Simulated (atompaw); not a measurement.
Scattering properties, PAW (atompaw) potential for Pm

```
Element                 : promethium
Generator               : atompaw 4.2.0.5
Type                    : PAW
Functional              : LDA (PW92)
Relativity              : scalar-relativistic
Frozen core             : [Kr] 4d10
Valence charge          : 15
Reference configuration : 4f5 5s2 5p6 5d0 6s2 6p0
Partial waves           : 5s (bound): rc 2.15 bohr; 6s (bound): rc 2.45 bohr; 5p (bound): rc 1.90 bohr; 6p (bound, empty): rc 2.45 bohr; 5d (bound, empty): rc 2.45 bohr; 5d channel at 0.4 Ry: rc 2.45 bohr; 4f (bound): rc 0.95 bohr; 4f channel at 3.55 Ry: rc 0.95 bohr
Local potential         : troulliermartins scheme with l = 4 at -0.5 Ry, radius 2.30 bohr
Core correction         : smooth core density matched at 2.05 bohr
Augmentation charge     : sinc compensation charge, radius 2.35 bohr; PAW radius 2.45 bohr; waves and projectors: custom rrkj vanderbiltortho
```

The phase is arctan(r·u′/u) with u = r·R(r), unwrapped; energies in Ry, scanned from -5 to 5 Ry. A pole is an energy at which the radial function vanishes at the test radius. The pseudo phase is shifted by a multiple of π to meet the all-electron one at the reference energy, and phase errors are pseudo minus all-electron; the curves can meet again beyond the range given. Levels narrower than the energy grid can be missing from the lists of poles.

```tsv
channel	radius (bohr)	reference energy (Ry)	poles, all-electron	poles, pseudo	unbroken range about the reference energy with phases within 0.05 rad	phase error 1 Ry above the reference energy (rad)
s	2.46	-0.27	-2.77	-2.78, 1.17	below 0.5	-0.170
p	2.46	-0.09	-1.03	-1.03	the whole range	-0.000
d	2.46	-0.14	1.65	1.64	below 4.2	-0.000
f	2.46	-0.17	-0.05	-0.05	the whole range	-0.000
```

Phases in the d channel:

```json
{"E (Ry)": "-5.00", "all-electron": "1.379", "pseudo": "1.379"}
{"E (Ry)": "-4.52", "all-electron": "1.368", "pseudo": "1.367"}
{"E (Ry)": "-4.04", "all-electron": "1.354", "pseudo": "1.353"}
{"E (Ry)": "-3.56", "all-electron": "1.337", "pseudo": "1.337"}
{"E (Ry)": "-3.08", "all-electron": "1.315", "pseudo": "1.315"}
{"E (Ry)": "-2.60", "all-electron": "1.286", "pseudo": "1.286"}
{"E (Ry)": "-2.12", "all-electron": "1.244", "pseudo": "1.244"}
{"E (Ry)": "-1.64", "all-electron": "1.180", "pseudo": "1.179"}
{"E (Ry)": "-1.16", "all-electron": "1.062", "pseudo": "1.062"}
{"E (Ry)": "-0.68", "all-electron": "0.786", "pseudo": "0.786"}
{"E (Ry)": "-0.20", "all-electron": "-0.066", "pseudo": "-0.066"}
{"E (Ry)": "0.28", "all-electron": "-1.036", "pseudo": "-1.036"}
{"E (Ry)": "0.76", "all-electron": "-1.363", "pseudo": "-1.363"}
{"E (Ry)": "1.24", "all-electron": "-1.501", "pseudo": "-1.501"}
{"E (Ry)": "1.72", "all-electron": "-1.581", "pseudo": "-1.582"}
{"E (Ry)": "2.20", "all-electron": "-1.641", "pseudo": "-1.642"}
{"E (Ry)": "2.68", "all-electron": "-1.693", "pseudo": "-1.696"}
{"E (Ry)": "3.16", "all-electron": "-1.748", "pseudo": "-1.755"}
{"E (Ry)": "3.64", "all-electron": "-1.817", "pseudo": "-1.833"}
{"E (Ry)": "4.12", "all-electron": "-1.917", "pseudo": "-1.962"}
{"E (Ry)": "4.60", "all-electron": "-2.099", "pseudo": "-2.252"}
```

Cost: the atompaw run behind this needed 15 s of wall time on one thread (processor not recorded).
